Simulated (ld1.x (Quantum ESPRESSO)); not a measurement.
## Cm (Z = 96): excitation energies, all-electron against PAW

ld1.x (Quantum ESPRESSO) 7.5 input, shortened:

```
&input
   title='Cm', zed=96., rel=2, dft='PBE', iswitch=3,
   config='[Rn] 5f7 6d1 7s1 7p0', rel_dist='average'
 /
 &inputp
   pseudotype=3, lpaw=.true., tm=.true., lloc=-2, rcloc=2.20,
   nlcc=.true., new_core_ps=.true., rcore=1.20,
   which_augfun='PSQ', rmatch_augfun=1.00
 /
8
6S  1  0   2.00   0.00  1.70  2.00  0.0
7S  2  0   1.00   0.00  1.70  2.00  0.0
6P  2  1   6.00   0.00  2.45  2.80  0.0
7P  3  1   0.00   0.00  2.45  2.80  0.0
6D  3  2   1.00   0.00  2.25  2.55  0.0
6D  3  2   0.00   0.85  2.25  2.55  0.0
5F  4  3   7.00   0.00  0.95  1.30  0.0
5F  4  3   0.00   0.45  0.95  1.30  0.0
 &test
   configts(1)='5f7 6s2 6p6 6d1 7s1 7p0'
 /
```

Open shells are filled in proportion to 2j + 1 (rel_dist='average').

Energies are relative to the spin-unpolarised reference configuration 5f7 6s2 6p6 6d1 7s1 7p0; without spin polarisation the order of configurations can differ from experiment.

| valence configuration | charge | ΔE all-electron (eV) | error AE − PS (meV) |
| --- | --- | --- | --- |
| 5f7 6s2 6p6 6d1 7s2 7p0 | 0 | -7.153 | +0.1 |
| 5f7 6s2 6p6 6d1 7s0 7p0 | +2 | 12.835 | -0.1 |
| 5f7 6s2 6p6 6d0 7s0 7p0 | +3 | 31.551 | +8.8 |
| 5f7 6s2 6p6 6d1 7s1.5 7p0 | +0.5 | -4.247 | 0.0 |
| 5f7 6s2 6p6 6d2 7s1 7p0 | 0 | -4.592 | +2.7 |
| 5f7 6s2 6p6 6d1 7s0 7p1 | +1 | 4.358 | 0.0 |
| 5f8 6s2 6p6 6d0 7s1 7p0 | +1 | -3.890 | -1.3 |

Levels in the configuration 5f7 6s2 6p6 6d0 7s0 7p0:

| level | all-electron (eV) | pseudo (eV) |
| --- | --- | --- |
| 5f j=5/2 | -31.244 | -31.225 |
| 5f j=7/2 | -29.820 | -29.804 |
| 6s j=1/2 | -79.684 | -79.661 |
| 6p j=1/2 | -58.855 | -58.828 |
| 6p j=3/2 | -46.659 | -46.646 |

The ghost test of this file was not conclusive.

Cost: the calculation behind this took 5.6 s on one thread (processor not recorded).
